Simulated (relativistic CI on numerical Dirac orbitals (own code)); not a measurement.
Hyperfine structure of Th63+, mass number 229

Calculated at this level of theory: Dirac-Coulomb-Breit CI, orbitals from a KLI potential per configuration, QED by a radiative potential, unscaled Slater integrals (own radial code, finite nucleus).

Configurations in the expansion (outside the closed core [Ne]): 3s2 3p6 3d9, 3s2 3p5 3d10, 3s 3p6 3d10, 3s2 3p6 3d8 4s, 3s2 3p6 3d8 4p, 3s2 3p4 3d10 4s, 3s2 3p6 3d8 4d, 3s2 3p5 3d9 4s, 3s2 3p4 3d10 4p, 3s2 3p6 3d8 4f, 3s2 3p4 3d10 4d, 3s2 3p5 3d9 4p, 3s 3p5 3d10 4s, 3s2 3p6 3d7 4s2, 3s 3p5 3d10 4p, 3s2 3p5 3d9 4d. Levels of other configurations are missing.

Nuclear spin I = 5/2, μ = 0.46 μN, Q = 3.11 b (tables of Stone and Pyykkö). The electronic factors are computed for point nuclear moments, without core polarisation or the Bohr-Weisskopf and QED corrections.

```tsv
Level	E (Ry)	A (GHz)	B (GHz)
3s2 3p6 3d9 2D_5/2	0.000	14.1	-496
3s2 3p6 3d9 2D_3/2	12.564	37.68	-446
3s2 3p5 3d10 2P°_3/2	49.406	70.74	-2510
3s2 3p5 3d10 2P°_1/2	110.467	941.7	
3s 3p6 3d10 2S_1/2	134.938	2773	
3s2 3p6 3d8 4s 4F_9/2	192.133	123.2	-374
3s2 3p6 3d8 4s 2F_7/2	192.435	-94.84	-346
3s2 3p6 3d8 4s 2S_1/2	195.126	995.2
```

Levels with J = 0, under 50 % of one LS term, or S terms without an open s electron are left out. Small factors come from cancelling terms and can be off by tens of per cent or more.

At this charge energies of transitions that change n are usually good to better than 1 %, and those within a shell (Δn = 0) to a few per cent.

Task: Give the hyperfine levels of 3s2 3p6 3d9 2D_5/2 relative to its centre of gravity.

Result: With K = F(F + 1) − I(I + 1) − J(J + 1), E = AK/2 + B[¾K(K + 1) − I(I + 1)J(J + 1)]/[2I(2I − 1)J(2J − 1)]: F = 0: -470.7, F = 1: -337.5, F = 2: -115.8, F = 3: 105.1, F = 4: 191.3, F = 5: -35.87 GHz.

LS names give the leading component of a level, which can be under half, so a name can repeat, a term be missing and a line seem to break the LS rules.

Timing: the run behind this took 1.1 s (wall time) on one thread (processor not recorded).
